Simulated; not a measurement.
C₄H₁₁AlClN (SMILES CC[N](CC)[AlH][Cl]), singlet, geometry from GFN2-xTB (such geometries of metal compounds can be far from the true shape), atoms displaced at random by about 0.03 Å a coordinate; R2SCAN/STO-3G, gradient.

Here is a job for the program.
Input:
```yaml
crystal:
  periodic: [false, false, false]
  atoms:
    - {symbol: Al, position_ang: [-0.12257406, 0.30430425, 1.28412071]}
    - {symbol: Cl, position_ang: [-2.00956245, 0.19720164, 1.84772031]}
    - {symbol: H, position_ang: [0.95114296, 0.34972616, 2.33708516]}
    - {symbol: N, position_ang: [0.44274113, 0.44367758, -0.46913252]}
    - {symbol: C, position_ang: [1.90827314, 0.42391651, -0.57913684]}
    - {symbol: C, position_ang: [2.47163268, -1.03486867, -0.61728190]}
    - {symbol: C, position_ang: [-0.31631196, 0.45467239, -1.61270533]}
    - {symbol: C, position_ang: [-0.33815152, -0.87314679, -2.41491346]}
    - {symbol: H, position_ang: [2.17582568, 0.86708484, -1.61732381]}
    - {symbol: H, position_ang: [2.36377333, 0.91817658, 0.22590773]}
    - {symbol: H, position_ang: [3.63751247, -0.99696227, -0.60306420]}
    - {symbol: H, position_ang: [2.21958364, -1.48982332, 0.33115056]}
    - {symbol: H, position_ang: [2.13423969, -1.57877963, -1.44814735]}
    - {symbol: H, position_ang: [-1.35096534, 0.63797432, -1.31612237]}
    - {symbol: H, position_ang: [-0.02743533, 1.32102270, -2.26883642]}
    - {symbol: H, position_ang: [-0.60295228, -1.66435238, -1.78012649]}
    - {symbol: H, position_ang: [-1.11377283, -0.86998731, -3.23212431]}
    - {symbol: H, position_ang: [0.61963724, -1.01513423, -2.89141703]}
basis:
  gaussian:
    orbitals: STO-3G
hamiltonian:
  xc: r2scan
output: {forces: true}
```

The log (banner, timings and long lists left out):

```
Functional definition: r2SCAN
705 factors; integrals over basis functions are off by at most 6.3e-5 eV
mean field evaluation 1: about -24646.3271 eV, gradient 2.9e1 eV
mean field evaluation 2: about -24640.3168 eV, gradient 5.5e1 eV
mean field evaluation 4: about -24649.1097 eV, gradient 1.9e0 eV
mean field evaluation 8: about -24648.9737 eV, gradient 9.9e-2 eV
mean field -24648.97368603 eV, -905.8330752873 hartree, gradient 3.6e-5 eV, S^2 0.000000; 0 other end points of the search recorded, 0 dependent functions left out
the calculation of the forces begins
reference -24648.97369364 eV, -905.8330755670 hartree; 36, 36 occupied and 18, 18 virtual orbitals, 705 factors
Total energy: -24648.97369364 eV, -905.8330755670 hartree
Atom 0 at    -0.122574     0.304304     1.284121 Å, force     3.897432     0.388317    -2.817626 eV/Å
Atom 1 at    -2.009562     0.197202     1.847720 Å, force    -2.828880    -0.154633     0.519808 eV/Å
Atom 2 at     0.951143     0.349726     2.337085 Å, force    -0.221082    -0.024791    -0.210613 eV/Å
Atom 3 at     0.442741     0.443678    -0.469133 Å, force     1.060680     0.036525     7.672116 eV/Å
Atom 4 at     1.908273     0.423917    -0.579137 Å, force    -0.452295    -1.518723    -5.065109 eV/Å
Atom 5 at     2.471633    -1.034869    -0.617282 Å, force     3.774241     1.855877     2.115877 eV/Å
Atom 6 at    -0.316312     0.454672    -1.612705 Å, force    -2.349074     0.794409    -3.540245 eV/Å
Atom 7 at    -0.338152    -0.873147    -2.414913 Å, force    -0.915735     1.588377    -2.629591 eV/Å
Atom 8 at     2.175826     0.867085    -1.617324 Å, force    -0.094441    -0.042590     1.912725 eV/Å
Atom 9 at     2.363773     0.918177     0.225908 Å, force     1.150222     1.565023     1.747054 eV/Å
Atom 10 at     3.637512    -0.996962    -0.603064 Å, force    -2.223467    -0.068700    -0.403512 eV/Å
Atom 11 at     2.219584    -1.489823     0.331151 Å, force    -0.485775    -0.827258     0.394120 eV/Å
Atom 12 at     2.134240    -1.578780    -1.448147 Å, force    -0.738061    -1.259933    -1.550440 eV/Å
Atom 13 at    -1.350965     0.637974    -1.316122 Å, force    -0.726934     0.253492     0.081673 eV/Å
Atom 14 at    -0.027435     1.321023    -2.268836 Å, force    -0.092424    -0.545268    -0.201523 eV/Å
Atom 15 at    -0.602952    -1.664352    -1.780126 Å, force    -0.128242    -1.859716     1.461518 eV/Å
Atom 16 at    -1.113773    -0.869987    -3.232124 Å, force     0.701491     0.346081     0.722127 eV/Å
Atom 17 at     0.619637    -1.015134    -2.891417 Å, force     0.672346    -0.526488    -0.208358 eV/Å
Dipole moment:     0.417117     0.007007    -0.191936 e Å
```
